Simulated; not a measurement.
`[BH2][Zn][F]` + `CC(N)F` → `BNC(C)F` + `[F][ZnH]` at 500 K and 1 bar (cleavage of the B–Zn bond).

Calculated with an electronic-structure code (gas phase, PBE0-D4/def2-TZVP geometries, no zero-point term in ΔE). CBS: MP2 limit from def2 TZ/QZ plus the TZ coupled-cluster correction, frozen cores. Scalar relativity is left out up to krypton. Each species was taken in one conformer, which may not be the lowest.

```json
{"species": "`[BH2][Zn][F]`", "CCSD(T)/CBS energy (Eh)": "-1904.16040", "H − E (kJ/mol)": "85.3", "S (J/(mol·K))": "319.7"}
{"species": "`CC(N)F`", "CCSD(T)/CBS energy (Eh)": "-234.21706", "H − E (kJ/mol)": "259.5", "S (J/(mol·K))": "336.9"}
{"species": "`BNC(C)F`", "CCSD(T)/CBS energy (Eh)": "-259.64176", "H − E (kJ/mol)": "299.1", "S (J/(mol·K))": "377.3"}
{"species": "`[F][ZnH]`", "CCSD(T)/CBS energy (Eh)": "-1878.79355", "H − E (kJ/mol)": "41.6", "S (J/(mol·K))": "257.8"}
```

H − E and S are ideal-gas, rigid-rotor, harmonic terms from PBE0-D4/def2-TZVP, for one conformer and one mirror image of each species. 1 Eh = 2625.50 kJ/mol, R = 8.31446 J/(mol·K).

Question: By hand: ΔE, ΔH, ΔS and ΔG.

Answer: ΔE = (-259.64176) + (-1878.79355) − (-1904.16040) − (-234.21706) = -0.05785 Eh = -151.9 kJ/mol. Δ(H − E) = 299.1 + 41.6 − 85.3 − 259.5 = -4.1, so ΔH = -156.0 kJ/mol. ΔS = 377.3 + 257.8 − 319.7 − 336.9 = -21.5 J/(mol·K). ΔG = -156.0 − 500 × (-21.5)/1000 = -145.2 kJ/mol.

Question: By hand: the equilibrium constant, and the temperature at which ΔG would vanish if ΔH and ΔS stayed fixed.

Answer: log₁₀ K = −ΔG/(RT ln 10) = 15.2. ΔG = 0 at ΔH/ΔS = 7256 K, far beyond where these terms or the molecules hold.

ΔH outweighs TΔS. A doubt of 5 kJ/mol in ΔE shifts log₁₀ K by 0.5 here. Other conformers and mirror images would add mixing entropy, several J/(mol·K) or more a flexible species. These are equilibria of isolated gas molecules and say nothing of rates. Largest T1 diagnostic: 0.018 (customary marks: 0.02 for closed shells, 0.045 for open ones).

Wall-clock times of runs on species here (3 to 12 atoms): PBE0-D4/def2-TZVP relaxation (4 runs), 4.9 to 24 s each; PBE0-D4/def2-TZVP vibrational analysis (4 runs), 9.5 s to 2.6 min each. They ran on 2 to 4 threads of various AMD EPYC and Arm Neoverse processors. The hosts were shared with other jobs. The program was a development build.
